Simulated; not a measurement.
Results at the PBE0-D4/def2-TZVP geometry: size of the dipole moment (B3LYP/def2-TZVPP) 2.87 D; HOMO–LUMO gap (ωB97M-V/def2-TZVPP) 11.20 eV; HOMO–LUMO gap (B3LYP/def2-TZVPP) 6.91 eV.

Each molecule was computed in one conformer, which needn't be the lowest.

(1) Which molecule gave them?
A. `N=C(N)N`
B. `C/N=C(\C)O`
C. `C[SiH2]CF`
D. `C#C[CH](C)[SnH3]`

Results:

(1) A. The others give `C#C[CH](C)[SnH3]`: 0.74, 10.51, 6.53; `C[SiH2]CF`: 1.45, 12.99, 8.71; `C/N=C(\C)O`: 1.34, 12.15, 7.52.

B3LYP here is the variant with VWN-RPA as its local correlation; programs differ in this.

Wall-clock times of runs on species here: PBE0-D4/def2-TZVP vibrational analysis (3 runs), 93 s to 3.1 min each. They ran on 2 to 4 threads of Arm Neoverse V1 or Intel Xeon Platinum 8488C. Shared hosts; development build.
